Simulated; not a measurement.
A set of 12 reactions (redistribution), with CCSD(T)/CBS values in kJ/mol:

```json
{"reaction": "`C[CH](C)[AlH][NH2]` + `BSBC` → `B[S][AlH][NH2]` + `CBC(C)C`", "ΔE": "-50.8"}
{"reaction": "`[SH][SnH3]` + `OC[SiH](F)CF` → `O[CH2][SnH2][SH]` + `FC[SiH2]F`", "ΔE": "9.1"}
{"reaction": "`[SiH3][AlH][PH2]` + `[NH2][Al]([F])[SH]` → `[NH2][Al]([F])[PH2]` + `[SiH3][AlH][SH]`", "ΔE": "-9.4"}
{"reaction": "`[F][Ti]([F])([F])[SeH]` + `ClB(Cl)I` → `[F][Ti]([F])([F])[I]` + `ClB(Cl)[SeH]`", "ΔE": "-50.6"}
{"reaction": "`C#C[Se][SiH3]` + `C[SiH2][SiH2][AlH2]` → `[AlH2][Se][SiH3]` + `C#C[SiH2][SiH2]C`", "ΔE": "-198.8"}
{"reaction": "`[SiH3]C1CB1Cl` + `O[Si](O)(F)Cl` → `O[Si](O)(F)[SiH3]` + `ClB1CC1Cl`", "ΔE": "197.8"}
{"reaction": "`[F][In]([SH])[Br]` + `[OH][Al]([F])[Br]` → `[OH][In]([F])[SH]` + `[F][Al]([Br])[Br]`", "ΔE": "81.3"}
{"reaction": "`CO[SiH2][NH][GeH3]` + `F[SiH](F)[S][GeH3]` → `CO[SiH2]S[SiH](F)F` + `[GeH3][NH][GeH3]`", "ΔE": "49.4"}
{"reaction": "`COB(N)OC` + `[SH][AlH][Br]` → `COB(N)S` + `C[O][AlH][Br]`", "ΔE": "38.1"}
{"reaction": "`C[SiH]1[O][AlH]1` + `O[SiH2][SiH](O)Cl` → `[O]1[AlH][SiH2]1` + `C[Si@@H](O)[Si@H](O)Cl`", "ΔE": "0.3"}
{"reaction": "`[CH2]1[AlH][S]1` + `COB(S)Br` → `[Br][Al]1[CH2][S]1` + `COBS`", "ΔE": "-78.5"}
{"reaction": "`[CH3][Al]([SiH3])[Br]` + `CN[SiH](C)O` → `C[NH][Al]([CH3])[SiH3]` + `C[SiH](O)Br`", "ΔE": "34.3"}
```

Computed with an electronic-structure code on PBE0-D4/def2-TZVP structures; ΔE is electronic, products minus reactants. CCSD(T)/CBS is the MP2 limit (def2-TZVPP, def2-QZVPP) plus CCSD(T) − MP2 in def2-TZVPP, frozen cores. This one scheme is used for every species. Functionals use def2-TZVPP. B3LYP here is the variant with VWN-RPA as its local correlation; programs differ in this. Elements past krypton have def2 core potentials. For Br, Ge, I, In, Se, Sn, Ti outer-core shells are correlated without core-valence functions, which leaves a few kJ/mol of doubt a bond. Scalar relativity is left out up to krypton. One conformer a species, not always the lowest.

Question: Give the mean, mean absolute and largest difference (level minus CCSD(T)/CBS, kJ/mol) for: r2SCAN-D4, PBE0-D4, B3LYP-D4, ωB97X-V, ωB97M-V, PBE, PBE0, B3LYP, MP2/def2-TZVPP, CCSD(T)/def2-TZVPP, SCS-MP2/def2-QZVPP, HF/CBS(def2), MP2/CBS(def2), CCSD/CBS(def2). (Best estimate.)

Answer: Computed: 
```csv
level,mean,mean absolute,largest
r2SCAN-D4,0.6,2.5,6.4
PBE0-D4,1.3,3.9,15.7
B3LYP-D4,0.5,3.8,-11.5
ωB97X-V,0.8,2.9,10.3
ωB97M-V,1.5,1.8,10.1
PBE,-0.2,7.1,-27.1
PBE0,1.4,4.5,15.7
B3LYP,0.5,5.3,-13.9
MP2/def2-TZVPP,0.3,2.5,11.7
CCSD(T)/def2-TZVPP,0.8,1.8,6.9
SCS-MP2/def2-QZVPP,-0.1,1.8,7.0
HF/CBS(def2),3.1,10.6,20.0
MP2/CBS(def2),-0.5,3.1,12.7
CCSD/CBS(def2),0.6,1.8,3.0
```

The largest T1 diagnostic in the set is 0.023, for `[F][Ti]([F])([F])[SeH]` (customary mark 0.02).

CCSD(T)/CBS is a level of theory with its own doubt, and the functionals carry their triple-zeta basis error, so these figures describe this set and don't rank the functionals.

Wall-clock times of runs on species here (4 to 16 atoms): PBE0-D4/def2-TZVPP single point (48 runs), 1 to 16 s each on 2 to 8 threads, plus one NVIDIA H100 GPU for 4 of the runs; B3LYP-D4/def2-TZVPP single point (48 runs), 1.4 to 17 s each on 2 to 8 threads, plus one NVIDIA H100 GPU for 4 of the runs; B97M-V/def2-TZVPP single point (35 runs), 2.5 to 27 s each on 2 to 8 threads, plus one NVIDIA H100 GPU for one of the runs; wB97M-V/def2-TZVPP single point (48 runs), 3.4 to 35 s each on 2 to 8 threads, plus one NVIDIA H100 GPU for 4 of the runs; PBE0-D4/def2-TZVP relaxation (48 runs), 5.5 s to 2.6 min each on 2 to 8 threads, plus one NVIDIA H100 GPU for 6 of the runs; PBE0-D4/def2-TZVP vibrational analysis (35 runs), 25 s to 4.8 min each on 2 to 8 threads, plus one NVIDIA H100 GPU for 2 of the runs. They ran on various AMD EPYC, Arm Neoverse and Intel Xeon processors (where recorded). Some hosts and some GPUs were shared with other jobs. The program was a development build.
